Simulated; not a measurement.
Results of a calculation; reference values are marked as such.
The barium ion Ba4+, configuration [Kr] 4d10 5s2 5p3 6s1 (not the ground configuration).

Code: a radial shooting solver on a logarithmic mesh with Libxc functionals. Model: scalar-relativistic Kohn-Sham, B86b exchange with PBE correlation, spin-polarised, spherical densities, finite nucleus; open shells are filled with parallel spins first (spin-orbit coupling, left out, can overturn this in heavy ions); Fermi nuclear charge, rms radius 4.8378 fm.

Energy parts (hartree):
total: -8131.5039
kinetic: 8583.8819
electron-nucleus: -19589.2038
Hartree: 3070.7283
exchange-correlation: -196.9103

Orbitals (lengths in bohr, moments of r in powers of bohr; <r^-3> diverges for s and p1/2):
orbital	occ.	eigenvalue (hartree)	<r^-3>	<1/r>
1s up	1	-1371.021	-	60.70
1s down	1	-1371.013	-	60.70
2s up	1	-218.1339	-	13.96
2s down	1	-218.1299	-	13.96
2p up	3	-195.7887	7027	13.28
2p down	3	-195.7820	7027	13.28
3s up	1	-47.37637	-	5.044
3s down	1	-47.36948	-	5.044
3p up	3	-40.21106	1382	4.785
3p down	3	-40.20324	1382	4.785
3d up	5	-29.80222	190.0	4.535
3d down	5	-29.79472	190.0	4.536
4s up	1	-10.63207	-	2.086
4s down	1	-10.61576	-	2.085
4p up	3	-8.31803	289.6	1.922
4p down	3	-8.30077	289.7	1.923
4d up	5	-4.95585	32.11	1.660
4d down	5	-4.93203	32.31	1.665
5s up	1	-2.78331	-	0.8483
5s down	1	-2.66243	-	0.8561
5p up	3	-2.17067	49.16	0.7491
5p down	0	-2.04420	49.68	0.7507
5d up	0	-1.34709	4.403	0.5836
5d down	0	-1.22955	4.177	0.5728
6s up	1	-1.11737	-	0.4117
6p up	0	-0.92217	13.46	0.3648
7s up	0	-0.58907	-	0.2424

The highest occupied level is 6s up at -30.405 eV. The configuration is held as typed, so some empty levels lie below it. Summed over all electrons, <r^2> = 40.34 bohr^2, which gives a Langevin (diamagnetic) susceptibility term of -31.9 x 10^-6 cm^3/mol. The electron density at the nucleus is 3.345e+05 e/bohr^3 (large components only).

Timing: the calculation behind this needed 0.23 s of wall time on one thread (processor not recorded).
